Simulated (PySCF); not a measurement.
# Finite-field polarisability of He (helium, neutral)

1s2, closed-shell 1S. Calculation: PySCF 2.14, in aug-cc-pVTZ-DK (4s3p2d, 23 functions); the spin-free X2C one-electron Hamiltonian (Gaussian nucleus). Frozen: nothing. Energy changes in a uniform field (μhartree):

```json
{"axis": "x", "F (au)": "0.012", "HF": "-94.755", "MP2": "-97.593", "CCSD": "-99.319", "CCSD(T)": "-99.319"}
{"axis": "x", "F (au)": "0.024", "HF": "-379.189", "MP2": "-390.561", "CCSD": "-397.483", "CCSD(T)": "-397.483"}
```

Q: Derive α along x at CCSD(T) from the two fields.

A: With ΔE = −αF²/2 − γF⁴/24, α = −(16 ΔE(F) − ΔE(2F))/(6F²) = 1.379 bohr³.

Q: And the mean polarisability at each level?

A: HF 1.316, MP2 1.355, CCSD 1.379, CCSD(T) 1.379 bohr³. Reference: 1.384 bohr³ (recommended; Schwerdtfeger and Nagle, table of static dipole polarizabilities (2023 update)).
